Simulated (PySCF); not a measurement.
C6H7F.
SMILES: `C#C/C(F)=C\CC`

Torsions of this conformer, `[CH:1]#[C:2]/[C:3]([F:4])=[CH:5]\[CH2:6][CH3:7]`: C3–C5–C6–C7 116°.

The closed-shell ground state was solved at several levels (PySCF, density fitting, gas phase, non-relativistic). The structure is a single GFN2-xTB conformer in the gas phase; no vibrational or solvent corrections.

```json
{"level": "PBE0/pcSseg-1", "basis functions": "154", "HOMO (eV)": "-7.02", "LUMO (eV)": "-0.87", "gap (eV)": "6.15", "dipole (D)": "2.12"}
{"level": "wB97X-D/def2-SVPD", "basis functions": "199", "HOMO (eV)": "-8.82", "LUMO (eV)": "0.82", "gap (eV)": "9.64", "dipole (D)": "2.18"}
```

(1) What might B3LYP/pcJ-1 (259 basis functions) give for the same quantities?

(2) Over all these levels, which gives the widest orbital gap and which the narrowest?

(3) How far do the dipole and the HOMO energy spread over the levels?

## Answers

(1) HOMO -6.80 eV, LUMO -1.06 eV, gap 5.74 eV, dipole 2.09 D.

(2) wB97X-D/def2-SVPD (range-separated hybrid) has the widest, 9.64 eV, and B3LYP/pcJ-1 (global hybrid, 20 % exact exchange) the narrowest, 5.74 eV. Functional and basis both differ between the two, so the spread mixes both effects.

(3) The dipole runs from 2.09 to 2.18 D (mean 2.13 D) and the HOMO from -8.82 to -6.80 eV.

Wall time of the runs with 14 atoms in the input: TDDFT wB97X-D/def2-SVPD, 34 s on one thread of Arm Neoverse V2; PBE0/pcSseg-1 NMR shielding, 34 s on one thread of Arm Neoverse N1; B3LYP/pcJ-1 indirect spin-spin coupling, 58 s on one thread of Arm Neoverse V2. This isn't a like-for-like benchmark. The hosts were shared with other jobs, which can slow a run.
